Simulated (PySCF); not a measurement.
C2H5Zn, charge +1, singlet, geometry from GFN2-xTB (such geometries of metal compounds can be far from the true shape); PySCF with PBE0/6-31G*.

A correct input:

Here is a job for PySCF.
```python
from pyscf import gto, scf, dft

mol = gto.M(
    atom='''
Zn    0.46399101    0.64147567    0.48256931
C    -0.09640444   -1.12394308   -0.51881144
C    -1.44585596   -1.04015037   -1.09867530
H     0.01070717   -1.83332883    0.30507646
H     0.71761962   -1.17827223   -1.24538248
H    -1.54427326   -0.29388523   -1.88801876
H    -2.24132020   -0.93980002   -0.35919767
H    -1.60890132   -2.01442317   -1.58463633
''',
    basis='6-31g*',
    charge=1,
    verbose=4,
)

mf = dft.RKS(mol)
mf.xc = 'pbe0'
mf.kernel()
```

It converges to -1857.63163 Eh.

Edit:
```diff
 mf = dft.RKS(mol)
-mf.xc = 'pbe0'
+mf.xc = '0.25*HF + PBE, PBE'
 mf.kernel()
```

Problem. Predict the outcome of the edited job.

Solution. The exchange weights add up to more than one. The run ends without an error, but with the wrong result: -1878.03756 Eh against -1857.63163 Eh for the correct input (-20.41 Eh). Signs: functional in use 0.25*HF + PBE, PBE in place of pbe0.

Edit:
```diff
 mf = dft.RKS(mol)
-mf.xc = 'pbe0'
+mf.xc = '0.25*HF + 0.75*PBE + PBE'
 mf.kernel()
```

Problem. What does the program do after this edit?

Solution. The text has no comma between exchange and correlation. The run ends without an error, but with the wrong result: -1941.58397 Eh against -1857.63163 Eh for the correct input (-83.95 Eh). Signs: functional in use 0.25*HF + 0.75*PBE + PBE in place of pbe0.
